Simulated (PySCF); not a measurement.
This PySCF input asks for the NMR shieldings of `C[S]1CC[S](C)->[Ti]<-1([F])([F])([F])[F]`, C4H10F4S2Ti; the geometry comes from PBE0-D3(BJ)/def2-SVP.

```python
import basis_set_exchange as bse
import numpy as np
from pyscf import gto, dft
from pyscf.prop import nmr

atoms = """
Ti   -1.551352   -1.502821   -0.017617
F    -1.179435   -1.127607    1.693979
F    -1.152817   -1.152602   -1.726579
S     1.200600   -1.311633    0.110021
C     1.759201   -1.419794   -1.597640
C     1.384053    0.457303    0.448504
C     0.520200    1.383355   -0.387935
S    -1.266239    1.245319   -0.127146
C    -1.430678    1.781096    1.583758
H     2.764324   -0.987752   -1.703762
H     1.802128   -2.492208   -1.831493
H     1.032264   -0.950477   -2.273162
H     2.447554    0.717518    0.319538
H     1.157387    0.555204    1.520726
H     0.655765    1.195729   -1.463671
H     0.808119    2.431888   -0.206592
H    -0.989548    1.042354    2.265200
H    -2.510753    1.825543    1.779294
H    -0.998386    2.782623    1.718434
F    -3.267908   -1.225270   -0.020170
F    -1.371240   -3.231779   -0.013268
"""
names = {"Ti": "pcSseg-2", "F": "pcSseg-1", "S": "pcSseg-1", "C": "pcSseg-1", "H": "pcSseg-1"}
basis = {el: gto.basis.parse(bse.get_basis(n, elements=[el], fmt="nwchem")) for el, n in names.items()}
mol = gto.M(atom=atoms, basis=basis, charge=0, verbose=0)
mf = dft.RKS(mol, xc="PBE0")
mf.grids.level = 2
mf.grids.alignment = dft.numint.BLKSIZE   # the property module wants whole blocks of grid points
mf.conv_tol = 1e-9
mf.kernel()

calc = nmr.RKS(mf)   # GIAO
C = mf.mo_coeff
Co = C[:, mf.mo_occ > 0]
resp = mf.gen_response(singlet=True, hermi=2)
def vind(x):   # induced exchange potential for any number of trial vectors
    d = np.einsum("pi,xij,qj->xpq", C, 2 * x.reshape(-1, C.shape[1], Co.shape[1]), Co, optimize=True)
    return np.einsum("xpq,pi,qj->xij", resp(d - d.transpose(0, 2, 1)), C, Co, optimize=True).ravel()
mo1, _ = nmr.rhf.solve_mo1(calc, with_cphf=vind)
sigma = calc.kernel(mo1)
for i, s in enumerate(sigma):   # ppm
    print("%2d %-2s %9.2f" % (i, mol.atom_pure_symbol(i), np.trace(s) / 3))
```

Question: Give the expected output.

Answer: 
```
 0 Ti     57.06
 1 F     -53.30
 2 F     -56.93
 3 S     533.13
 4 C     166.83
 5 C     149.34
 6 C     149.56
 7 S     533.87
 8 C     166.62
 9 H      29.83
10 H      29.29
11 H      28.40
12 H      28.91
13 H      28.59
14 H      28.63
15 H      28.94
16 H      28.39
17 H      29.29
18 H      29.80
19 F    -143.12
20 F    -144.63
```

These numbers come from an equivalent density-fitted implementation of the same equations, which agrees with the script to about 0.01 ppm for H and up to a few tenths of a ppm for heavy atoms, so last digits may differ.

Question: Turn these shieldings into chemical shifts. Shifts are taken against calculated references (same method and geometry level): $^{49}$Ti (σref -940.31) vs TiCl4; $^{19}$F (σref 177.25) vs CFCl3; $^{33}$S (σref 495.66) vs CS2; $^{13}$C (σref 184.41), $^{1}$H (σref 31.27) vs TMS.

Answer: Averaging equivalent atoms: Ti 0: -997; F 19/20: 321.1; F 1/2: 232.4; S 3/7: -38; C 5/6: 35.0; C 4/8: 17.7; H 12/13/14/15: 2.50; H 9/10/11/16/17/18: 2.10 ppm. Unscaled 19F shifts against computed CFCl3 carry errors that often reach 10 to 50 ppm.

Size and cost of the density-fitted run: 307 basis functions; peak memory 2.4 GiB.

The PBE0/pcSseg-1 Ti:pcSseg-2 NMR shielding run behind this (21 atoms in its input) took 87 s of wall time on 2 threads of AMD EPYC 7B13. The host was shared with other jobs.
